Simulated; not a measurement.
The mendelevium ion Md2+ inside a hard spherical wall (all orbitals vanish at R), configuration held at [Rn] 5f13 and not refilled when levels cross. All-electron calculation, scalar-relativistic Kohn-Sham, LDA (Slater exchange, Perdew-Wang correlation), spin-polarised, spherical densities, finite nucleus; open shells are filled with parallel spins first (spin-orbit coupling, left out, can overturn this in heavy ions); Fermi nuclear charge, rms radius 5.89 fm (estimated from 0.836 A^(1/3) + 0.57 fm). Program: a radial shooting solver on a logarithmic mesh with Libxc functionals. Eigenvalues in eV for spin up, with the zero of energy where the potential of the charges vanishes at infinity; a dash marks a level that is unbound or too diffuse for the functional's potential to be trusted. A positive occupied level is held by the wall or, in an anion where self-interaction has pushed it up, behind a barrier. The pressure on the wall is -dE/dV.

| R (bohr) | E (hartree) | kinetic (hartree) | e(5d) | e(6s) | e(6p) | e(5f) | e(7s, empty) | e(6d, empty) | pressure (GPa) |
|---|---|---|---|---|---|---|---|---|---|
| free | -35590.6871 | 43711.606 | -156.85 | -77.364 | -40.728 | -20.871 | -16.067 | -13.258 | 0 |
| 12 | -35590.6871 | 43711.606 | -156.85 | -77.364 | -40.728 | -20.871 | -16.067 | -13.258 | < 0.0001 |
| 10 | -35590.6871 | 43711.606 | -156.85 | -77.364 | -40.728 | -20.871 | -16.067 | -13.257 | < 0.0001 |
| 5 | -35590.6829 | 43711.649 | -156.68 | -77.219 | -40.601 | -20.710 | -14.555 | -12.518 | 0.960 |
| 3 | -35590.0384 | 43716.074 | -149.52 | -71.489 | -34.475 | -14.067 | 12.525 | 0.535 | 442 |
| 2.5 | -35588.2135 | 43726.276 | -138.78 | -62.677 | -23.523 | -3.908 | 49.584 | 18.680 | 2530 |
| 2 | -35580.4718 | 43763.103 | -112.55 | -37.261 | 10.334 | 22.335 | 147.95 | 68.832 | 17700 |

Time and hardware: 7 timed runs behind this needed 0.4 to 0.53 s of wall time each (median 0.46 s), on one thread (processor not recorded).
